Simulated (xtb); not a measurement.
C2H4N (SMILES C1C[N-]1), charge -1, singlet, at a GFN2-xTB geometry; GFN2-xTB with ALPB(water) run with xtb.

Input for xtb:
```
$ xtb mol.xyz --gfn 2 --chrg -1 --uhf 0 --alpb water --json

# file mol.xyz
7

C      0.00053708    -0.29763305     0.73739135
N      0.02207973     0.89812000    -0.00210434
C     -0.01524667    -0.30069722    -0.73598944
H     -0.91663414    -0.64909318     1.27941084
H     -0.94380325    -0.65436763    -1.25676992
H      0.91065294    -0.69406156     1.25992935
H      0.88348383    -0.69933602    -1.27625141
```

The log (banner, timings and long lists left out):

```
   ID    Z sym.   atoms
    1    6 C      1, 3
    2    7 N      2
    3    1 H      4-7

           -------------------------------------------------
          |                Calculation Setup                |
           -------------------------------------------------

           -------------------------------------------------
          |                 G F N 2 - x T B                 |
           -------------------------------------------------

      * Solvation model:               ALPB
        Solvent                        water
        Parameter file                 internal GFN2-xTB/ALPB
        Dielectric constant                8.0200E+01
        Reference state                gsolv [1 M gas/solution]
        Free energy shift                  1.0808E-03 Eh       6.7819E-01 kcal/mol
        Temperature                        2.9815E+02 K
        Density                            1.0000E+00 kg/L
        Solvent mass                       1.8000E+01 g/mol
        Interaction kernel             P16
        Born radius scaling (c1)           1.4744E+00
        Born radii integrator          GBOBC
        Born offset                        0.0000E+00 a0       0.0000E+00 AA
        H-bond correction              true
        Ion screening                  false
        Surface tension                    1.0000E-05 Eh       1.5569E+01 dyn/cm
        Grid points                               230 per atom

          ...................................................
          :                      SETUP                      :
          :.................................................:
          :  # basis functions                  16          :
          :  # atomic orbitals                  16          :
          :  # shells                           10          :
          :  # electrons                        18          :
          :  max. iterations                   250          :
          :  Hamiltonian                  GFN2-xTB          :
          :  restarted?                      false          :
          :  GBSA solvation                   true          :
          :  PC potential                    false          :
          :  electronic temp.          300.0000000     K    :
          :  accuracy                    1.0000000          :
          :  -> integral cutoff          0.2500000E+02      :
          :  -> integral neglect         0.1000000E-07      :
          :  -> SCF convergence          0.1000000E-05 Eh   :
          :  -> wf. convergence          0.1000000E-03 e    :
          :  Broyden damping             0.4000000          :
          :  net charge                         -1          :
          :  unpaired electrons                  0          :
          ...................................................

 iter      E             dE          RMSdq      gap      omega  full diag
   1     -9.4924215 -0.949242E+01  0.390E+00    8.66       0.0  T
   2     -9.5400945 -0.476730E-01  0.184E+00    7.29       1.0  T
   3     -9.5406371 -0.542591E-03  0.103E+00    7.36       1.0  T
   4     -9.5406961 -0.590206E-04  0.643E-02    7.28       1.0  T
   5     -9.5406968 -0.707858E-06  0.174E-02    7.30       2.2  T
   6     -9.5406979 -0.112963E-05  0.288E-03    7.29      13.1  T
   7     -9.5406979 -0.118072E-08  0.382E-04    7.29      98.9  T
   8     -9.5406979 -0.144169E-10  0.178E-04    7.29     212.7  T

   *** convergence criteria satisfied after 8 iterations ***

         :::::::::::::::::::::::::::::::::::::::::::::::::::::
         ::                     SUMMARY                     ::
         :::::::::::::::::::::::::::::::::::::::::::::::::::::
         :: total energy              -9.437191428793 Eh    ::
         :: total w/o Gsasa/hb        -9.430999100467 Eh    ::
         :: gradient norm              0.010739910241 Eh/a0 ::
         :: HOMO-LUMO gap              7.293995792492 eV    ::
         ::.................................................::
         :: SCC energy                -9.540697789526 Eh    ::
         :: -> isotropic ES            0.167878678401 Eh    ::
         :: -> anisotropic ES          0.005266578952 Eh    ::
         :: -> anisotropic XC          0.010583528574 Eh    ::
         :: -> dispersion             -0.003443520099 Eh    ::
         :: -> Gsolv                  -0.111667382595 Eh    ::
         ::    -> Gelec               -0.105475054269 Eh    ::
         ::    -> Gsasa               -0.004023821982 Eh    ::
         ::    -> Ghb                 -0.003249266042 Eh    ::
         ::    -> Gshift               0.001080759698 Eh    ::
         :: repulsion energy           0.103506360734 Eh    ::
         :: add. restraining           0.000000000000 Eh    ::
         :: total charge              -1.000000000000 e     ::
         :::::::::::::::::::::::::::::::::::::::::::::::::::::

           -------------------------------------------------
          |                Property Printout                |
           -------------------------------------------------

    * Orbital Energies and Occupations

         #    Occupation            Energy/Eh            Energy/eV
      -------------------------------------------------------------
         1        2.0000           -0.5982569             -16.2794
         2        2.0000           -0.5406814             -14.7127
         3        2.0000           -0.5164618             -14.0536
         4        2.0000           -0.4910219             -13.3614
         5        2.0000           -0.4315946             -11.7443
         6        2.0000           -0.4208603             -11.4522
         7        2.0000           -0.3934615             -10.7066
         8        2.0000           -0.3164440              -8.6109
         9        2.0000           -0.2485459              -6.7633 (HOMO)
        10                          0.0195035               0.5307 (LUMO)
        11                          0.1102801               3.0009
        12                          0.1110969               3.0231
        13                          0.1463932               3.9836
        14                          0.2730271               7.4294
        15                          0.3137068               8.5364
        16                          0.3822232              10.4008
      -------------------------------------------------------------
                  HL-Gap            0.2680494 Eh            7.2940 eV
             Fermi-level           -0.1145212 Eh           -3.1163 eV

     #   Z          covCN         q      C6AA      α(0)
     1   6 C        3.726     0.076    19.409     6.290
     2   7 N        1.818    -0.685    40.923     9.478
     3   6 C        3.726     0.076    19.409     6.290
     4   1 H        0.919    -0.117     6.189     3.891
     5   1 H        0.919    -0.117     6.188     3.891
     6   1 H        0.919    -0.117     6.188     3.891
     7   1 H        0.919    -0.117     6.188     3.891

 Mol. C6AA /au·bohr⁶  :        631.092821
 Mol. C8AA /au·bohr⁸  :      12516.830236
 Mol. α(0) /au        :         37.621742

Wiberg/Mayer (AO) data.
largest (>0.10) Wiberg bond orders for each atom

 ---------------------------------------------------------------------------
     #   Z sym  total        # sym  WBO       # sym  WBO       # sym  WBO
 ---------------------------------------------------------------------------
     1   6 C    3.910 --     2 N    1.050     3 C    0.977     6 H    0.940
                             4 H    0.940
     2   7 N    2.262 --     1 C    1.050     3 C    1.050
     3   6 C    3.910 --     2 N    1.050     1 C    0.977     7 H    0.940
                             5 H    0.940
     4   1 H    0.986 --     1 C    0.940
     5   1 H    0.986 --     3 C    0.940
     6   1 H    0.986 --     1 C    0.940
     7   1 H    0.986 --     3 C    0.940
 ---------------------------------------------------------------------------

Topologies differ in total number of bonds
Writing topology from bond orders to xtbtopo.mol

molecular dipole:
                 x           y           z       tot (Debye)
 q only:       -0.016      -0.654       0.002
   full:       -0.031      -1.263       0.003       3.211
molecular quadrupole (traceless):
                xx          xy          yy          xz          yz          zz
 q only:        1.142      -0.048      -0.794      -0.016       0.001      -0.348
  q+dip:        2.511      -0.128      -2.669      -0.025       0.007       0.158
   full:        2.130      -0.119      -2.711      -0.016       0.008       0.581

           -------------------------------------------------
          | TOTAL ENERGY               -9.437191428793 Eh   |
          | GRADIENT NORM               0.010739910241 Eh/α |
          | HOMO-LUMO GAP               7.293995792492 eV   |
           -------------------------------------------------

normal termination of xtb
```
